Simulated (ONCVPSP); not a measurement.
Pseudopotential generation for Mn (Z = 25): ONCV, PBE, scalar-relativistic.

Input for ONCVPSP 4.0.1:

```
# ATOM AND REFERENCE CONFIGURATION
# atsym  z   nc   nv     iexc    psfile
  Mn 25.00    3    4        4      upf
#
#   n    l    f
    1    0    2.00
    2    0    2.00
    2    1    6.00
    3    0    2.00
    3    1    6.00
    3    2    5.00
    4    0    2.00
#
# PSEUDOPOTENTIAL AND OPTIMIZATION
# lmax
    2
#
#   l,   rc,      ep,       ncon, nbas, qcut
    0    1.10    0.00    4    9   10.60
    1    1.30    0.00    5    9   11.10
    2    0.95    0.00    3    8    9.00
#
# LOCAL POTENTIAL
# lloc, lpopt,  rc(5),   dvloc0
    4    5    0.95    4.00
#
# VANDERBILT-KLEINMAN-BYLANDER PROJECTORs
# l, nproj, debl
    0    2    1.80
    1    2    2.30
    2    2    1.90
#
# MODEL CORE CHARGE
# icmod, fcfact, rcfact
    3    4.00    1.05
#
# LOG DERIVATIVE ANALYSIS
# epsh1, epsh2, depsh
   -5.00    5.00    0.04
#
# OUTPUT GRID
# rlmax, drl
    6.00    0.01
#
# TEST CONFIGURATIONS
# ncnf
    4
# nvcnf
#   n    l    f
    4
    3    0    2.00
    3    1    6.00
    3    2    5.00
    4    0    1.00
#
    4
    3    0    2.00
    3    1    6.00
    3    2    5.00
    4    0    0.00
#
    4
    3    0    2.00
    3    1    6.00
    3    2    4.00
    4    0    0.00
#
    4
    3    0    1.00
    3    1    6.00
    3    2    5.00
    4    0    2.00
#
```

Command:

```bash
oncvpsp.x < Mn.dat > Mn.out
```

Output (shortened: citation, most of the input echo, consistency checks and plot data are left out):

```
ONCVPSP  (Optimized Norm-Conservinng Vanderbilt PSeudopotential)
scalar-relativistic version 4.0.1

#   n    l    f        energy (Ha)
    1    0    2.00    -2.3628157E+02
    2    0    2.00    -2.7339599E+01
    2    1    6.00    -2.3159010E+01
    3    0    2.00    -3.1560113E+00
    3    1    6.00    -2.0062648E+00
    3    2    5.00    -2.4883309E-01
    4    0    2.00    -1.8768735E-01

Reference configufation results
  iterations    28
  all-electron total energy (Ha)   -1.15829576D+03

Begin loop to  construct optimized pseudo wave functions
and semi-local pseudopoentials for all angular momenta

Calculating optimized projector #   1

 for l=   0

    Fraction of norm inside rc  0.804258
    Optimizing pswf for qcut=  10.60 a_B^-1,  ecut=  56.19 Ha
    Residual kinetic energy error=  9.56D-06 Ha

    Energy error per electron        Cutoff
         Ha          eV             Ha
         0.01000     0.27211       33.38
         0.00100     0.02721       42.41
         0.00010     0.00272       49.40
         0.00001     0.00027       57.64

Calculating optimized projector #   2

 for l=   0

    Fraction of norm inside rc  0.029775
    Optimizing pswf for qcut=  10.60 a_B^-1,  ecut=  56.19 Ha
    Residual kinetic energy error=  1.88D-06 Ha

    Energy error per electron        Cutoff
         Ha          eV             Ha
         0.01000     0.27211       22.14
         0.00100     0.02721       35.06
         0.00010     0.00272       44.40
         0.00001     0.00027       51.42

   Wellstate for l =  1  n =  4
     eigenvalue =   0.2937
     asymptotic potential =   0.7937
     half-point radius =  3.1049

Calculating optimized projector #   1

 for l=   1

    Fraction of norm inside rc  0.864523
    Optimizing pswf for qcut=  11.09 a_B^-1,  ecut=  61.46 Ha
    Residual kinetic energy error=  8.05D-07 Ha

    Energy error per electron        Cutoff
         Ha          eV             Ha
         0.01000     0.27211       22.72
         0.00100     0.02721       28.82
         0.00010     0.00272       33.64
         0.00001     0.00027       48.08

Calculating optimized projector #   2

 for l=   1

    Fraction of norm inside rc  0.061866
    Optimizing pswf for qcut=  11.09 a_B^-1,  ecut=  61.46 Ha
    Residual kinetic energy error=  3.04D-07 Ha

    Energy error per electron        Cutoff
         Ha          eV             Ha
         0.01000     0.27211       18.14
         0.00100     0.02721       24.98
         0.00010     0.00272       30.70
         0.00001     0.00027       38.09

   Wellstate for l =  2  n =  4
     eigenvalue =   1.6512
     asymptotic potential =   2.1512
     half-point radius =  2.3095

Calculating optimized projector #   1

 for l=   2

    Fraction of norm inside rc  0.435622
    Optimizing pswf for qcut=   8.99 a_B^-1,  ecut=  40.43 Ha
    Residual kinetic energy error=  3.88D-02 Ha

    Energy error per electron        Cutoff
         Ha          eV             Ha
         0.01000     0.27211      103.38
         0.00100     0.02721      294.08

Calculating optimized projector #   2

 for l=   2

    Fraction of norm inside rc  0.137388
    Optimizing pswf for qcut=   8.99 a_B^-1,  ecut=  40.43 Ha
    Residual kinetic energy error=  3.10D-02 Ha

    Energy error per electron        Cutoff
         Ha          eV             Ha
         0.01000     0.27211       47.14
         0.00100     0.02721      144.03
         0.00010     0.00272      446.12

Construct Vanderbilt / Kleinmman-Bylander projectors

B matrix Hermiticity error, ll=   0
   1   2    2.6861E-04

  Orthonormal projector coefficients  1.5940E+01  8.5739E-01

B matrix Hermiticity error, ll=   1
   1   2    2.4642E-04

  Orthonormal projector coefficients  2.2926E+00 -5.1226E-01

B matrix Hermiticity error, ll=   2
   1   2    2.3922E-04

  Orthonormal projector coefficients -2.3349E+01 -8.7018E+00

Model core correction analysis
  based on d2Exc/dn_idn_j

d2excae - all-electron derivatives

   -4.286382D-02   -3.953262D-02   -2.770436D-02   -2.037304D-03
   -3.953291D-02   -3.767692D-02   -2.740291D-02   -2.442085D-03
   -2.770488D-02   -2.740321D-02   -2.495667D-02   -7.567417D-03
   -2.037082D-03   -2.441660D-03   -7.565503D-03   -3.080628D-02

d2excps - pseudofunction derivatives with no core correction

   -4.345492D-02   -4.095678D-02   -3.056858D-02   -2.130641D-03
   -4.095691D-02   -3.899109D-02   -2.998525D-02   -2.572462D-03
   -3.056897D-02   -2.998549D-02   -2.677676D-02   -7.691847D-03
   -2.130408D-03   -2.572043D-03   -7.689942D-03   -3.083104D-02

rms 2nd derivative error    1.566678E-03

rmatch, rhocmatch    0.4414   33.1347

Teter function model core charge with specified parameters

d2excps - pseudofunction derivatives with core correction

   -4.249588D-02   -4.014584D-02   -3.049884D-02   -2.055108D-03
   -4.014601D-02   -3.837619D-02   -2.994461D-02   -2.508478D-03
   -3.049924D-02   -2.994486D-02   -2.674753D-02   -7.687487D-03
   -2.054880D-03   -2.508055D-03   -7.685584D-03   -3.082506D-02

rms 2nd derivative error    1.439616E-03

Pseudoatom total energy -103.646163

Diagnostic tests using Vanderbilt-Kleinman-Bylander pseudopotentials
  1 or more projectors used as specified by nproj input data

   l    rcore       rmatch      e in        delta e   norm test  slope test

   0   1.1024142   1.1358859  -3.1560113   0.0000053   1.0001433   1.0001678
   0   1.1024142   1.1358859  -0.1876873   0.0000087   1.0001505   1.0000824

   1   1.3034317   1.3430067  -2.0062648  -0.0000037   1.0001418   1.0001573
   1   1.3034317   1.3430067   0.2937352   0.0000198   1.0002903   1.0002903

   2   0.9549778   0.9839730  -0.2488331  -0.0008254   0.9996929   0.9966220
   2   0.9549778   0.9839730   1.6511669  -0.0010242   1.0000388   1.0000388

 Testing for bound ghosts
   n   l    E NL Schr. Eq   E Basis Diag.   E Cutoff

   1   0       -3.156006       -3.155902    287.26
   2   0       -0.187679        0.193823    287.26

   2   1       -2.006268       -2.006206    233.05

   3   2       -0.249658       -0.200138    376.84

 Testing for highly-localized positive-energy ghosts
       l    <radius>/rc     E Basis Diag.   E Cutoff

Test configuration 0

   n   l     f        eae           eps        diff
   1   0  2.0000 -236.28156533
   2   0  2.0000  -27.33959878
   2   1  6.0000  -23.15901013
   3   0  2.0000   -3.15601129   -3.15600602    5.27D-06
   3   1  6.0000   -2.00626481   -2.00626847   -3.66D-06
   3   2  5.0000   -0.24883309   -0.24965846   -8.25D-04
   4   0  2.0000   -0.18768735   -0.18767864    8.70D-06

    Total energies and differences
      AE_ref= -1.15829576D+03  AE_tst= -1.15829576D+03  dif=  0.00D+00
      PS_ref= -1.03646163D+02  PS_tst= -1.03646163D+02  dif= -8.53D-14
      PSP excitation error=  8.53D-14

Test configuration 1

   n   l     f        eae           eps        diff
   1   0  2.0000 -236.58646210
   2   0  2.0000  -27.63769634
   2   1  6.0000  -23.45768062
   3   0  2.0000   -3.45823770   -3.45834724   -1.10D-04
   3   1  6.0000   -2.30896586   -2.30901401   -4.81D-05
   3   2  5.0000   -0.54785911   -0.54890372   -1.04D-03
   4   0  1.0000   -0.43650685   -0.43649347    1.34D-05

    Total energies and differences
      AE_ref= -1.15829576D+03  AE_tst= -1.15798646D+03  dif=  3.09D-01
      PS_ref= -1.03646163D+02  PS_tst= -1.03336847D+02  dif=  3.09D-01
      PSP excitation error= -1.95D-05

Test configuration 2

   n   l     f        eae           eps        diff
   1   0  2.0000 -236.94529016
   2   0  2.0000  -27.98656573
   2   1  6.0000  -23.80738106
   3   0  2.0000   -3.81096504   -3.81126756   -3.03D-04
   3   1  6.0000   -2.66172490   -2.66185935   -1.34D-04
   3   2  5.0000   -0.89366356   -0.89501640   -1.35D-03

    Total energies and differences
      AE_ref= -1.15829576D+03  AE_tst= -1.15741322D+03  dif=  8.83D-01
      PS_ref= -1.03646163D+02  PS_tst= -1.02763570D+02  dif=  8.83D-01
      PSP excitation error= -5.26D-05

Test configuration 3

   n   l     f        eae           eps        diff
   1   0  2.0000 -237.63747944
   2   0  2.0000  -28.70325357
   2   1  6.0000  -24.52193477
   3   0  2.0000   -4.47717876   -4.47821577   -1.04D-03
   3   1  6.0000   -3.31818261   -3.31921582   -1.03D-03
   3   2  4.0000   -1.51418555   -1.51488767   -7.02D-04

    Total energies and differences
      AE_ref= -1.15829576D+03  AE_tst= -1.15621816D+03  dif=  2.08D+00
      PS_ref= -1.03646163D+02  PS_tst= -1.01567280D+02  dif=  2.08D+00
      PSP excitation error= -1.29D-03

Test configuration 4

   n   l     f        eae           eps        diff
   1   0  2.0000 -237.02229423
   2   0  2.0000  -28.00144293
   2   1  6.0000  -23.82763705
   3   0  1.0000   -3.74019086   -3.74323279   -3.04D-03
   3   1  6.0000   -2.58134333   -2.58322619   -1.88D-03
   3   2  5.0000   -0.78294794   -0.78480124   -1.85D-03
   4   0  2.0000   -0.50306486   -0.50323499   -1.70D-04

    Total energies and differences
      AE_ref= -1.15829576D+03  AE_tst= -1.15485947D+03  dif=  3.44D+00
      PS_ref= -1.03646163D+02  PS_tst= -1.00207848D+02  dif=  3.44D+00
      PSP excitation error= -2.03D-03
```

The run took about 3.7 s on one core of a shared server CPU.
